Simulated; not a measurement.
A search over several starts for the lowest SCF solution of MoO octamethylporphyrin (C28H28MoN4O) at the given spin, in a small basis.

```yaml
crystal:
  periodic: [false, false, false]
  atoms:
    - {symbol: C, position_ang: [-2.668505, 4.991843, 0.019705]}
    - {symbol: C, position_ang: [-1.516745, 4.038369, 0.034212]}
    - {symbol: C, position_ang: [-0.163519, 4.316135, -0.051051]}
    - {symbol: C, position_ang: [0.513948, 5.641760, -0.189915]}
    - {symbol: C, position_ang: [0.526851, 3.039798, 0.016403]}
    - {symbol: C, position_ang: [1.910974, 2.877237, 0.006754]}
    - {symbol: C, position_ang: [2.592766, 1.652574, 0.044489]}
    - {symbol: N, position_ang: [1.995446, 0.404978, 0.099953]}
    - {symbol: C, position_ang: [3.030143, -0.514152, 0.053970]}
    - {symbol: C, position_ang: [2.877625, -1.907707, 0.015642]}
    - {symbol: C, position_ang: [1.666216, -2.596617, 0.018396]}
    - {symbol: N, position_ang: [0.424488, -1.995825, 0.136327]}
    - {symbol: C, position_ang: [-0.503528, -3.024683, 0.123368]}
    - {symbol: C, position_ang: [-1.892799, -2.863273, 0.097434]}
    - {symbol: C, position_ang: [-2.599801, -1.653698, 0.060117]}
    - {symbol: N, position_ang: [-2.012324, -0.405500, 0.138468]}
    - {symbol: C, position_ang: [-3.038858, 0.515628, 0.051667]}
    - {symbol: C, position_ang: [-2.856800, 1.904432, 0.089197]}
    - {symbol: C, position_ang: [-1.638610, 2.591286, 0.121180]}
    - {symbol: N, position_ang: [-0.383412, 2.003365, 0.131761]}
    - {symbol: C, position_ang: [-4.311320, -0.162116, -0.078976]}
    - {symbol: C, position_ang: [-5.637497, 0.521213, -0.185951]}
    - {symbol: C, position_ang: [-4.035655, -1.525142, -0.072686]}
    - {symbol: C, position_ang: [-4.992144, -2.671639, -0.161476]}
    - {symbol: C, position_ang: [0.170502, -4.310473, 0.030436]}
    - {symbol: C, position_ang: [-0.521422, -5.635776, 0.006633]}
    - {symbol: C, position_ang: [1.525561, -4.040450, -0.054811]}
    - {symbol: C, position_ang: [2.664992, -4.999363, -0.188720]}
    - {symbol: C, position_ang: [4.309690, 0.164139, -0.007721]}
    - {symbol: C, position_ang: [5.637179, -0.520455, -0.085733]}
    - {symbol: C, position_ang: [4.035178, 1.523560, -0.015514]}
    - {symbol: C, position_ang: [4.992773, 2.669351, -0.099617]}
    - {symbol: H, position_ang: [-2.328365, 6.041757, -0.064469]}
    - {symbol: H, position_ang: [-3.354248, 4.796376, -0.832073]}
    - {symbol: H, position_ang: [-3.276773, 4.911669, 0.945384]}
    - {symbol: H, position_ang: [1.232763, 5.823219, 0.637012]}
    - {symbol: H, position_ang: [1.091600, 5.708294, -1.136299]}
    - {symbol: H, position_ang: [-0.213698, 6.475742, -0.185478]}
    - {symbol: H, position_ang: [2.523907, 3.787718, -0.042736]}
    - {symbol: H, position_ang: [3.796771, -2.508027, -0.030583]}
    - {symbol: H, position_ang: [-2.491209, -3.783781, 0.043355]}
    - {symbol: H, position_ang: [-3.765135, 2.521414, 0.039503]}
    - {symbol: H, position_ang: [-6.471876, -0.206236, -0.201171]}
    - {symbol: H, position_ang: [-5.814692, 1.210109, 0.666776]}
    - {symbol: H, position_ang: [-5.712714, 1.131255, -1.111803]}
    - {symbol: H, position_ang: [-6.037671, -2.324053, -0.267561]}
    - {symbol: H, position_ang: [-4.770593, -3.326276, -1.030920]}
    - {symbol: H, position_ang: [-4.947049, -3.314340, 0.743401]}
    - {symbol: H, position_ang: [0.201056, -6.472955, -0.042903]}
    - {symbol: H, position_ang: [-1.199302, -5.730383, -0.868806]}
    - {symbol: H, position_ang: [-1.145332, -5.787660, 0.912533]}
    - {symbol: H, position_ang: [3.272329, -4.788778, -1.094288]}
    - {symbol: H, position_ang: [3.354658, -4.939494, 0.680498]}
    - {symbol: H, position_ang: [2.312793, -6.046385, -0.260498]}
    - {symbol: H, position_ang: [5.732948, -1.128257, -1.010718]}
    - {symbol: H, position_ang: [5.793732, -1.211144, 0.769396]}
    - {symbol: H, position_ang: [6.471774, 0.206615, -0.081298]}
    - {symbol: H, position_ang: [4.897095, 3.349180, 0.773399]}
    - {symbol: H, position_ang: [6.042951, 2.321532, -0.135164]}
    - {symbol: H, position_ang: [4.817458, 3.285927, -1.006626]}
    - {symbol: Mo, position_ang: [-0.022470, -0.005509, 0.722923]}
    - {symbol: O, position_ang: [-0.134998, -0.034126, 2.396371]}
basis:
  gaussian: {orbitals: def2-SVP, fitting: {mean_field: def2-universal-jkfit}, initial_orbitals: start.molden}
hamiltonian: {xc: pbe0, dispersion: d4}
output: {orbitals: {seedname: orbitals}}
```

The file start.molden holds the orbitals of an earlier run on this structure, at another level or in another basis.

```sh
$ dft run in.yaml --threads 2 --pin off --events-out ev --progress --plain --max-ram 22528MiB --backend cuda --devices 0, --max-vram 18GiB
```

Shortened log:

```
Functional definition: PBE0
3244 factors; integrals over basis functions are off by at most 2.4e-1 eV
mean field evaluation 1: about -39290.2409 eV, gradient 1.6e1 eV
mean field evaluation 2: about -39290.8220 eV, gradient 7.1e-1 eV
mean field evaluation 4: about -39290.8349 eV, gradient 4.2e-1 eV
mean field evaluation 8: about -39290.8361 eV, gradient 3.0e-4 eV
mean field evaluation 16: about -39289.7267 eV, gradient 2.0e1 eV
mean field evaluation 32: about -39290.8361 eV, gradient 1.6e-4 eV
mean field -39290.83608166 eV, -1443.9115937157 hartree, gradient 2.5e-5 eV, S^2 0.000000; 1 other end points of the search recorded, 0 dependent functions left out
reference -39290.83616108 eV, -1443.9115966343 hartree; 123, 123 occupied and 510, 510 virtual orbitals, 3244 factors
Total energy: -39293.33369219 eV, -1444.0033792100 hartree
```

Hardware: 2 threads of AMD EPYC 7R13 on a shared host and a share (18 GiB) of an NVIDIA H100 80GB HBM3. Wall time 8.5 s.

In the def2 sets Mo takes a core potential; there is no spin–orbit coupling. Single mean-field runs in def2-SVP are fitted with def2-universal-jkfit.
